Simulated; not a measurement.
System: Mg2 (charge 0, singlet). 
Geometry from a B3LYP-D3(BJ)/def2-TZVP optimisation:
SMILES: [Mg].[Mg]
```xyz
2

Mg     0.0000     0.0000    -1.8306
Mg     0.0000     0.0000     1.8306
```
Charge 0, spin multiplicity 1.

Basis-set convergence of Hartree-Fock and CCSD(T) correlation energies (hartree) with the program. Valence correlation only, unless marked. Spin-orbit coupling is left out. Non-relativistic.

The Hartree-Fock reference is unstable (checked in the largest basis), which strains HF and MP2. 

```csv
basis,functions,E(HF),"E(corr, CCSD(T))"
def2-SVPD,42,-399.06563,-0.06880
def2-TZVPPD,70,-399.20906,-0.07005
def2-QZVPPD,126,-399.22483,-0.07277
```

Extrapolating the two largest sets (X = 3 and 4) as X^-3: E(corr) = (64·(-0.07277) - 27·(-0.07005))/37 = -0.0748 Eh, an estimate of the basis-set limit. The largest set recovers 97.3 % of it, the smallest 92.0 %.
